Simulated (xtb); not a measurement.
Intended: BaCl (SMILES [Cl][Ba]), doublet, geometry from GFN2-xTB (such geometries of metal compounds can be far from the true shape) (the spin is typed, not shown lowest), atoms displaced at random by about 0.06 Å a coordinate, GFN2-xTB (xtb).

xtb was given this input:
```
$ xtb mol.xyz --gfn 2 --chrg 0 --uhf 1 --hess --json

# file mol.xyz
2

Ba     0.01669048    -0.03430565    -0.50776471
Cl    -0.04166549    -0.03034798     1.91362954
```

The log (banner, timings and long lists left out):

```
   ID    Z sym.   atoms
    1   56 Ba     1
    2   17 Cl     2

           -------------------------------------------------
          |                Calculation Setup                |
           -------------------------------------------------

           -------------------------------------------------
          |                 G F N 2 - x T B                 |
           -------------------------------------------------

          ...................................................
          :                      SETUP                      :
          :.................................................:
          :  # basis functions                  20          :
          :  # atomic orbitals                  18          :
          :  # shells                            6          :
          :  # electrons                         9          :
          :  max. iterations                   250          :
          :  Hamiltonian                  GFN2-xTB          :
          :  restarted?                      false          :
          :  GBSA solvation                  false          :
          :  PC potential                    false          :
          :  electronic temp.          300.0000000     K    :
          :  accuracy                    1.0000000          :
          :  -> integral cutoff          0.2500000E+02      :
          :  -> integral neglect         0.1000000E-07      :
          :  -> SCF convergence          0.1000000E-05 Eh   :
          :  -> wf. convergence          0.1000000E-03 e    :
          :  Broyden damping             0.4000000          :
          :  net charge                          0          :
          :  unpaired electrons                  1          :
          ...................................................

 iter      E             dE          RMSdq      gap      omega  full diag
   1     -4.5055611 -0.450556E+01  0.163E+01    1.05       0.0  T
   2     -5.0228456 -0.517285E+00  0.932E+00    4.52       1.0  T
   3     -5.0529337 -0.300881E-01  0.101E+01    4.13       1.0  T
   4     -5.0589441 -0.601044E-02  0.935E+00    4.09       1.0  T
   5     -5.0792947 -0.203506E-01  0.142E+00    3.87       1.0  T
   6     -5.0795238 -0.229150E-03  0.129E+00    3.88       1.0  T
   7     -5.0795831 -0.592738E-04  0.193E-01    3.78       1.0  T
   8     -5.0795909 -0.773921E-05  0.166E-01    3.80       1.0  T
   9     -5.0796068 -0.159771E-04  0.887E-02    3.82       1.0  T
[...]
         :: total energy              -5.074234715004 Eh    ::
[...]

    mode    ω/cm⁻¹     T·S(HO)/kcal·mol⁻¹    T·S(FR)/kcal·mol⁻¹   T·S(vib)
   ------------------------------------------------------------------------
       1    269.72    -0.47643 ( 99.88%)    -0.55710 (  0.12%)    -0.47653
   ------------------------------------------------------------------------

   temp. (K)  partition function   enthalpy   heat capacity  entropy
                                   cal/mol     cal/K/mol   cal/K/mol   J/K/mol
 298.15  VIB   1.37                  288.280      1.728      1.598
         ROT  0.203E+04              592.502      1.987     17.124
         INT  0.279E+04              880.781      3.715     18.722
         TR   0.220E+28             1481.254      4.968     41.329
         TOT                        2362.0350     8.6835    60.0515   251.2554

       T/K    H(0)-H(T)+PV         H(T)/Eh          T*S/Eh         G(T)/Eh
   ------------------------------------------------------------------------
    298.15    0.376414E-02    0.437862E-02    0.285324E-01   -0.241538E-01
   ------------------------------------------------------------------------

         :::::::::::::::::::::::::::::::::::::::::::::::::::::
         ::                  THERMODYNAMIC                  ::
         :::::::::::::::::::::::::::::::::::::::::::::::::::::
         :: total free energy          -5.098388492462 Eh   ::
         ::.................................................::
         :: total energy               -5.074234715006 Eh   ::
         :: zero point energy           0.000614477541 Eh   ::
         :: G(RRHO) w/o ZPVE           -0.024768254998 Eh   ::
         :: G(RRHO) contrib.           -0.024153777457 Eh   ::
         :::::::::::::::::::::::::::::::::::::::::::::::::::::

           -------------------------------------------------
          | TOTAL ENERGY               -5.074234715006 Eh   |
          | TOTAL ENTHALPY             -5.069856095021 Eh   |
          | TOTAL FREE ENERGY          -5.098388492462 Eh   |
          | GRADIENT NORM               0.014819608656 Eh/α |
          | HOMO-LUMO GAP               3.806509773767 eV   |
           -------------------------------------------------
########################################################################
[WARNING] Runtime exception occurred
-1- hessian_numhess: Hessian on incompletely optimized geometry!
########################################################################

normal termination of xtb
```

Q: Find the mistake and give the fix.

A: --hess was run on a geometry that wasn't optimised. The run ends without an error, but with the wrong result: -5.07423 Eh against -5.07507 Eh for the correct input (0.522 kcal/mol). Signs: gap 3.81 eV in place of 3.64 eV; gradient norm 0.015 Eh/bohr in place of 0.000 Eh/bohr. Mend: use --ohess.
```diff
-$ xtb mol.xyz --gfn 2 --chrg 0 --uhf 1 --hess --json
+$ xtb mol.xyz --gfn 2 --chrg 0 --uhf 1 --ohess --json
```
